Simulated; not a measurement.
Compare A (`[GeH3][C]1=CO1`) with its isomer B (`OC#[C][GeH3]`).

Computed with an electronic-structure code on PBE0-D4/def2-TZVP structures; ΔE is electronic, products minus reactants. CCSD(T)/CBS is the MP2 limit (def2-TZVPP, def2-QZVPP) plus CCSD(T) − MP2 in def2-TZVPP, frozen cores. DFT in def2-TZVPP. B3LYP here is the variant with VWN-RPA as its local correlation; programs differ in this. For Ge outer-core shells are correlated without core-valence functions, which leaves a few kJ/mol of doubt a bond. Scalar relativity is left out up to krypton. Each species was taken in one conformer, which may not be the lowest.

Q: Which is lower in electronic energy at CCSD(T)/CBS, and by how much? (Estimate.)

A: The calculation gave: B, by 177.6 kJ/mol.

Q: Give E(B) − E(A) in kJ/mol with HF/def2-TZVPP, ωB97M-V, MP2/def2-TZVPP, CCSD/def2-TZVPP, CCSD(T)/def2-SVP, B3LYP, PBE0-D4. (An estimate is asked.)

A: Computed: HF/def2-TZVPP -228.9, ωB97M-V -184.4, MP2/def2-TZVPP -189.6, CCSD/def2-TZVPP -193.7, CCSD(T)/def2-SVP -187.9, B3LYP -178.6, PBE0-D4 -178.1. None reverses the order clearly.

Q: Does the order hold for the free energy at 298.15 K (harmonic terms from PBE0-D4)? (Best estimate.)

A: Computed: Yes: G(B) − G(A) = -173.3 kJ/mol, for one conformer each. Modes under 60 cm⁻¹, often nearly free rotors, make the harmonic entropy too high.

Largest T1 diagnostic: 0.019.

From BLYP to BHLYP (50 % exact exchange), in def2-TZVPP and without D4, E(B) − E(A) moves by −42.2 kJ/mol. Leaving LDA and LC-ωPBE aside and taking each functional with its dispersion term where it has one, the values, not all of them listed here, spread over 50.7 kJ/mol, from BHLYP-D4 to revPBE-D4. LDA lies −11.4 kJ/mol from PBE without D4.

Wall-clock times of runs on species here (8 atoms): revPBE-D4/def2-TZVPP single point (2 runs), 1.6 to 2.4 s each; LC-wPBE/def2-TZVPP single point (2 runs), 2.2 to 2.8 s each; BHLYP-D4/def2-TZVPP single point (2 runs), 2.3 to 3.5 s each; wB97M-V/def2-TZVPP single point (2 runs), 8.5 to 13 s each; PBE0-D4/def2-TZVP relaxation (2 runs), 25 to 68 s each; PBE0-D4/def2-TZVP vibrational analysis (2 runs), 89 s to 2.1 min each. They ran on 2 threads of AMD EPYC 9B14 or Arm Neoverse V2. The hosts were shared with other jobs. The program was a development build.
